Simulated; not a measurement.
Method: the program with frozen-core fic-MRCISD+Q@CASSCF(2e,2o)/cc-pVTZ // B3LYP-D3(BJ)/def2-TZVP.

Input:
```yaml
crystal:
  periodic: [false, false, false]
  atoms:
    - { symbol: Al, position_ang: [2.008288, 0.577143, -0.175508] }
    - { symbol: N, position_ang: [0.166977, 0.036795, -0.03393] }
    - { symbol: Si, position_ang: [-1.545154, -0.448518, 0.126697] }
    - { symbol: H, position_ang: [2.110209, 2.111965, 0.071289] }
    - { symbol: H, position_ang: [2.886192, -0.669017, -0.495699] }
    - { symbol: H, position_ang: [-1.738678, -0.439277, 1.594695] }
    - { symbol: H, position_ang: [-1.610944, -1.785469, -0.496216] }
    - { symbol: H, position_ang: [-2.276889, 0.616377, -0.591328] }
basis:
  gaussian: { orbitals: cc-pVTZ }
correlation:
  method: fic_mrcisd_q
  active_space: { window: { electrons: 2, orbitals: 2 } }
total_charge: 1
magnetization:
  spin_polarized: false
  initial_magnetization: 2
```

Output:

```
WARN dft: RAYON_NUM_THREADS=2 ignored (pool sized by the plan → 2); use --threads N
Functional definition: HF
968 factors; integrals over basis functions are off by at most 1.9e-3 eV
mean field evaluation 1: about -15984.1935 eV, gradient 5.8e1 eV
mean field evaluation 2: about -15984.2074 eV, gradient 5.8e1 eV
mean field evaluation 4: about -15996.9568 eV, gradient 8.3e0 eV
mean field evaluation 8: about -15999.2540 eV, gradient 6.0e-1 eV
mean field evaluation 16: about -15999.2596 eV, gradient 3.9e-6 eV
mean field evaluation 32: about -15998.6299 eV, gradient 6.6e0 eV
mean field -15999.25956746 eV, -587.9619444166 hartree, gradient 3.9e-6 eV, S^2 2.000000; 2 other end points of the search recorded, 0 dependent functions left out
reference -15999.25956746 eV, -587.9619444166 hartree; 20, 18 occupied and 148, 150 virtual orbitals, 968 factors
state -15999.25956746 eV, -587.9619444166 hartree
contracted CI cycle   1: correlation 0.00000000 eV, 0.0000000000 hartree, residual 3.07e1 eV
contracted CI cycle   2: correlation -9.07507688 eV, -0.3335029240 hartree, residual 3.80e0 eV
contracted CI cycle   3: correlation -9.24439504 eV, -0.3397252516 hartree, residual 1.14e0 eV
contracted CI cycle   4: correlation -9.25919980 eV, -0.3402693167 hartree, residual 3.20e-1 eV
contracted CI cycle   5: correlation -9.26113243 eV, -0.3403403395 hartree, residual 1.32e-1 eV
contracted CI cycle   6: correlation -9.26139357 eV, -0.3403499361 hartree, residual 4.13e-2 eV
contracted CI cycle   7: correlation -9.26141569 eV, -0.3403507489 hartree, residual 1.14e-2 eV
contracted CI cycle   8: correlation -9.26141723 eV, -0.3403508057 hartree, residual 3.45e-3 eV
contracted CI cycle   9: correlation -9.26141738 eV, -0.3403508110 hartree, residual 1.01e-3 eV
state -15999.25956746 eV, -587.9619444166 hartree; corrected -16009.76228767 eV, -588.3479122653 hartree
Total energy: -16009.76228767 eV, -588.3479122653 hartree
```
